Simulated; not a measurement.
Reactions of `FB[SiH2]S`.

Program: an electronic-structure code. Geometries: PBE0-D4/def2-TZVP. ΔE: electronic, gas phase. CBS: MP2 limit from def2 TZ/QZ plus the TZ coupled-cluster correction, frozen cores. This one scheme is used for every species. Functionals use def2-TZVPP. For Se outer-core shells are correlated without core-valence functions, which leaves a few kJ/mol of doubt a bond. Scalar relativity is left out up to krypton. One conformer a species, not always the lowest. Close contacts that the SMILES don't draw, and that count in the energies: Cl···B 2.14 Å in `S[SiH2]BCCl`.

```csv
reaction,CCSD(T)/CBS(def2) (kcal/mol)
`FB[SiH2]S` + `C[SeH]` → `C[Se][SiH2]S` + `BF`,?
`FB[SiH2]S` + H₂ → `BF` + `[SiH3]S`,-11.0
`FB[SiH2]S` + SiH₄ → `[SiH3][SiH2]S` + `BF`,-6.7
`FB[SiH2]S` → `FBS` + `[SiH2]`,?
`FB[SiH2]S` + CH₄ → `CB[SiH2]S` + H–F,30.5
`FB[SiH2]S` + `CCl` → `S[SiH2]BCCl` + H–F,25.6
`FB[SiH2]S` + NH₃ → `N[SiH2]BF` + H₂S,4.2
`FB[SiH2]S` + `FCOCC(F)F` → `FCOB[SiH2]S` + `FCC(F)F`,3.8
`FB[SiH2]S` + CH₃NH₂ → `CNBF` + `[SiH3]S`,-41.0
`FB[SiH2]S` + `OCF` → `FCOB[SiH2]S` + H–F,?
```

Question: Fill in the missing values. (Estimate.)

Answer: The calculation gave: `FB[SiH2]S` + `C[SeH]` → `C[Se][SiH2]S` + `BF`: -24.1 kcal/mol; `FB[SiH2]S` → `FBS` + `[SiH2]`: +43.5 kcal/mol; `FB[SiH2]S` + `OCF` → `FCOB[SiH2]S` + H–F: -0.2 kcal/mol.

Largest T1 diagnostic: 0.014, for `[SiH2]`.

Wall-clock times of runs on species here (2 to 12 atoms): PBE0-D4/def2-TZVPP single point (24 runs), 0.05 to 4.4 s each on 2 to 4 threads, plus one NVIDIA H100 GPU for 2 of the runs; PBE0-D4/def2-TZVP vibrational analysis (20 runs), 0.15 s to 2.7 min each on 2 threads. They ran on various AMD EPYC and Arm Neoverse processors (where recorded). Some hosts and some GPUs were shared with other jobs. The program was a development build.
